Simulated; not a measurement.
Dy V, 62 electrons, occupied as [Xe] 4f8. All-electron calculation, scalar-relativistic Kohn-Sham, B86b exchange with PBE correlation, spin-polarised, spherical densities, finite nucleus; open shells are filled with parallel spins first (spin-orbit coupling, left out, can overturn this in heavy ions); Fermi nuclear charge, rms radius 5.2218 fm. Program: a radial shooting solver on a logarithmic mesh with Libxc functionals.

Unscreened Slater integrals over Kohn-Sham orbitals (cm^-1). They are taken over the spin-up orbitals. Empty in this configuration: 5d.

\begin{tabular}{lr}
integral & value \\ \hline
F0(4f,4f) & 268660 \\
F2(4f,4f) & 128640 \\
F4(4f,4f) & 80891 \\
F6(4f,4f) & 58244 \\
F0(4f,5p) & 167830 \\
F2(4f,5p) & 57465 \\
G2(4f,5p) & 27890 \\
G4(4f,5p) & 22086 \\
F0(4f,5s) & 186280 \\
G3(4f,5s) & 33005 \\
F0(4f,5d) & 131810 \\
F2(4f,5d) & 34954 \\
F4(4f,5d) & 17308 \\
G1(4f,5d) & 15190 \\
G3(4f,5d) & 12974 \\
G5(4f,5d) & 10059 \\
F0(5p,5p) & 139450 \\
F2(5p,5p) & 75631 \\
F0(5p,5s) & 148070 \\
G1(5p,5s) & 99719 \\
F0(5p,5d) & 117710 \\
F2(5p,5d) & 59095 \\
G1(5p,5d) & 70479 \\
G3(5p,5d) & 43926 \\
F0(5s,5s) & 159100 \\
F0(5s,5d) & 122190 \\
G2(5s,5d) & 46246 \\
F0(5d,5d) & 104590 \\
F2(5d,5d) & 55708 \\
F4(5d,5d) & 37317 \\
\end{tabular}

Derived for the open shells (J is the average intra-shell exchange parameter used in DFT+U). 4f: F4/F2 = 0.629, F6/F2 = 0.453, J = (286 F2 + 195 F4 + 250 F6)/6435 = 10430 cm^-1.

Timing: the calculation behind this took 0.36 s of wall time on one thread (processor not recorded).
